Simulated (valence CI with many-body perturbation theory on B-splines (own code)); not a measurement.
# E1 line list for At3+

Method: valence CI with perturbative core correlation (CI+MBPT): four valence electrons over a frozen Dirac-Fock core [Xe] 4f14 5d10, radial functions for each j: 11 s, 11 p, 9 d, 7 f, 5 g, 2 h, 1 i, with the one-electron correlation potential Σ1 (screened to all orders), the two-electron term Σ2, the three-electron term Σ3, Breit, model QED; selected single and double excitations, second order for the rest, scaled by the run's own slope (own B-spline code, finite nucleus).

No measured levels were compared; by estimate levels hold to about 250 cm⁻¹ or 0.2 % of their energy and the worst to 1 %, as in measured heavy ions of charge 2 to 7; those with d or f electrons hold less well. Core correlation moves these levels by up to 15000 cm⁻¹, and in measured spectra 5 to 20 % of such shifts remained as error; rates that hang on mixing are uncertain with them. Among the levels kept, up to 280 cm⁻¹ of a level comes from second order outside the variational space, and about a tenth of that is noise between levels of different J, which matters for small intervals. The list stops below the first excitations out of the core.

Lines 51 to 100 of 264 in falling wavelength, among levels below 28.901 eV, chosen from the strongest by gf and those to the six lowest levels. Wavelengths and rates use the calculated energies, so an error of 300 cm⁻¹ moves a line at 2845 Å by 0.85 % and its rate by three times that or more. Electric multipoles are in the length gauge, E1 and E2 with the static RPA response of the core. Weak lines are less certain than strong ones. Lines between different terms over intervals too small for the method are left out, as are lines whose strength nearly cancels. Where a level lies close to another of its J and parity, the split of strength between their lines is uncertain. The highest levels of a list are the least certain.

Levels are named by their leading jj configuration (3d3/2^4 stands for four electrons in 3d with j = 3/2), which in mixed levels can hold well under half, so a name can repeat and another be missing. Letters in brackets count levels of one name in rising energy.

| λ vac (Å) | Upper | Lower | A (s⁻¹) | S (a.u.) |
| --- | --- | --- | --- | --- |
| 2845 | (5f5/2 6s^2 6p3/2) J=2 | (6s^2 6p3/2 6d3/2) J=3 | 1.26e+07 | 7.14e-01 |
| 2843 | (6s^2 6p1/2 8s) J=1 | (6s^2 6p1/2 7p3/2) J=2 | 2.75e+08 | 9.37e+00 |
| 2837 | (5f5/2 6s^2 6p3/2) J=3 | (6s^2 6p3/2 6d5/2) J=2 | 3.46e+07 | 2.73e+00 |
| 2833 | (6s^2 6p1/2 7p1/2) J=1 | (6s^2 6p1/2 6d3/2) J=2 | 2.74e+08 | 9.24e+00 |
| 2819 | (6s^2 6p3/2 7p1/2) J=2 | (6s^2 6p3/2 6d5/2) J=2 | 2.11e+07 | 1.16e+00 |
| 2767 | (5f7/2 6s^2 6p3/2) J=4 | (6s^2 6p3/2 6d5/2) J=4 | 3.93e+07 | 3.70e+00 |
| 2761 | (5f7/2 6s^2 6p3/2) J=5 | (6s^2 6p3/2 6d5/2) J=4 | 2.18e+08 | 2.49e+01 |
| 2756 | (6s^2 6p1/2 7d3/2) J=2 | (6s^2 6p1/2 7p3/2) J=2 | 8.25e+07 | 4.26e+00 |
| 2753 | (6s^2 6p1/2 8s) J=0 | (6s^2 6p1/2 7p3/2) J=1 | 5.81e+08 | 5.98e+00 |
| 2726 | (6s^2 6p1/2 8s) J=1 | (6s^2 6p1/2 7p3/2) J=1 | 1.01e+08 | 3.04e+00 |
| 2724 | (5f5/2 6s^2 6p1/2) J=2 | (6s^2 6p1/2 7s) J=1 | 1.44e+08 | 7.17e+00 |
| 2697 | (6s^2 6p3/2 7p3/2) J=3 | (6s^2 6p3/2 6d3/2) J=3 | 3.26e+07 | 2.21e+00 |
| 2646 | (6s^2 6p1/2 7d3/2) J=2 | (6s^2 6p1/2 7p3/2) J=1 | 1.99e+07 | 9.10e-01 |
| 2637 | (6s^2 6p3/2 7p3/2) J=3 | (6s^2 6p3/2 7s) J=2 | 4.18e+08 | 2.65e+01 |
| 2633 | (6s^2 6p1/2 8s) J=1 | (5f5/2 6s^2 6p1/2) J=2 | 1.87e+08 | 5.07e+00 |
| 2632 | (6s^2 6p1/2 7p3/2) J=1 | (6s^2 6p1/2 7s) J=1 | 1.52e+08 | 4.10e+00 |
| 2627 | (5f5/2 6s^2 6p3/2) J=1 | (6s^2 6p3/2 7s) J=2 | 9.79e+07 | 2.63e+00 |
| 2602 | (5f5/2 6s^2 6p3/2) J=1 | (6s^2 6p3/2 7s) J=1 | 8.78e+07 | 2.29e+00 |
| 2598 | (5f7/2 6s^2 6p3/2) J=3 | (6s^2 6p3/2 6d5/2) J=4 | 9.76e+06 | 5.91e-01 |
| 2593 | (6s^2 6p3/2 7p3/2) J=1 | (6s^2 6p3/2 7s) J=2 | 1.71e+08 | 4.42e+00 |
| 2586 | (6s^2 6p1/2 7d5/2) J=2 | (6s^2 6p1/2 7p3/2) J=2 | 6.65e+07 | 2.84e+00 |
| 2583 | (6s^2 6p1/2 7p3/2) J=1 | (6s^2 6p1/2 7s) J=0 | 3.19e+08 | 8.13e+00 |
| 2581 | (5f7/2 6s^2 6p1/2) J=4 | (6s^2 6p1/2 6d5/2) J=3 | 1.99e+08 | 1.52e+01 |
| 2568 | (6s^2 6p3/2 7p3/2) J=1 | (6s^2 6p3/2 7s) J=1 | 1.35e+08 | 3.38e+00 |
| 2566 | (6s^2 6p1/2 7d5/2) J=3 | (6s^2 6p1/2 7p3/2) J=2 | 4.43e+08 | 2.59e+01 |
| 2561 | (5f5/2 6s^2 6p1/2) J=2 | (6s^2 6p1/2 6d5/2) J=3 | 1.07e+08 | 4.42e+00 |
| 2559 | (6s^2 6p1/2 7d3/2) J=2 | (5f5/2 6s^2 6p1/2) J=2 | 2.29e+07 | 9.46e-01 |
| 2555 | (5f7/2 6s^2 6p3/2) J=3 | (6s^2 6p3/2 6d5/2) J=2 | 1.24e+08 | 7.15e+00 |
| 2531 | (6s^2 6p1/2 7p3/2) J=2 | (6s^2 6p1/2 7s) J=1 | 3.18e+08 | 1.27e+01 |
| 2513 | (5f5/2 6s^2 6p1/2) J=3 | (6s^2 6p1/2 6d3/2) J=2 | 2.68e+08 | 1.47e+01 |
| 2512 | (5f5/2 6s^2 6p3/2) J=4 | (6s^2 6p3/2 6d3/2) J=3 | 6.76e+07 | 4.76e+00 |
| 2512 | (6s^2 6p3/2 7p3/2) J=2 | (6s^2 6p3/2 7s) J=2 | 1.49e+08 | 5.83e+00 |
| 2494 | (6s^2 6p1/2 7d3/2) J=1 | (6s^2 6p1/2 7p3/2) J=1 | 9.86e+07 | 2.27e+00 |
| 2489 | (6s^2 6p3/2 7p3/2) J=2 | (6s^2 6p3/2 7s) J=1 | 1.61e+08 | 6.14e+00 |
| 2489 | (6s^2 6p1/2 7d5/2) J=2 | (6s^2 6p1/2 7p3/2) J=1 | 7.22e+08 | 2.75e+01 |
| 2451 | (5f5/2 6s^2 6p3/2) J=2 | (6s^2 6p3/2 6d5/2) J=2 | 1.99e+07 | 7.23e-01 |
| 2432 | (6s^2 6p3/2 7p3/2) J=0 | (6s^2 6p3/2 6d3/2) J=1 | 1.05e+08 | 7.45e-01 |
| 2417 | (6s^2 6p1/2 7d3/2) J=1 | (5f5/2 6s^2 6p1/2) J=2 | 1.36e+08 | 2.85e+00 |
| 2412 | (6s^2 6p1/2 7d5/2) J=2 | (5f5/2 6s^2 6p1/2) J=2 | 1.85e+07 | 6.39e-01 |
| 2394 | (6s^2 6p1/2 7d5/2) J=3 | (5f5/2 6s^2 6p1/2) J=2 | 3.68e+08 | 1.75e+01 |
| 2390 | (6s^2 6p1/2 7p3/2) J=2 | (6s^2 6p1/2 6d5/2) J=3 | 1.47e+08 | 4.94e+00 |
| 2377 | (6s^2 6p1/2 7d5/2) J=3 | (5f7/2 6s^2 6p1/2) J=4 | 9.66e+07 | 4.48e+00 |
| 2376 | (6s^2 6p3/2 7p3/2) J=3 | (6s^2 6p3/2 6d5/2) J=4 | 3.96e+08 | 1.84e+01 |
| 2367 | (6s^2 6p1/2 8s) J=1 | (6s^2 6p1/2 7p1/2) J=0 | 8.57e+07 | 1.68e+00 |
| 2332 | (5f5/2 6s^2 6p3/2) J=1 | (6s^2 6p3/2 6d5/2) J=2 | 7.22e+07 | 1.35e+00 |
| 2326 | (6s^2 6p1/2 7d5/2) J=2 | (5f7/2 6s^2 6p1/2) J=3 | 9.93e+07 | 3.08e+00 |
| 2314 | (5f7/2 6s^2 6p3/2) J=2 | (6s^2 6p3/2 7s) J=1 | 1.08e+08 | 3.31e+00 |
| 2305 | (6s^2 6p3/2 7p3/2) J=1 | (6s^2 6p3/2 6d5/2) J=2 | 7.82e+07 | 1.42e+00 |
| 2288 | (6s^2 6p1/2 7d3/2) J=2 | (5f5/2 6s^2 6p1/2) J=3 | 1.07e+08 | 3.17e+00 |
| 2286 | (5f7/2 6s^2 6p1/2) J=3 | (6s 6p1/2 6p3/2^2) J=2 [a] | 1.63e+08 | 6.71e+00 |

Time and hardware: the calculation behind this took 8.3 min (wall time) on one thread of Intel Xeon at 2.3 GHz. The host was shared, so the time is rough.
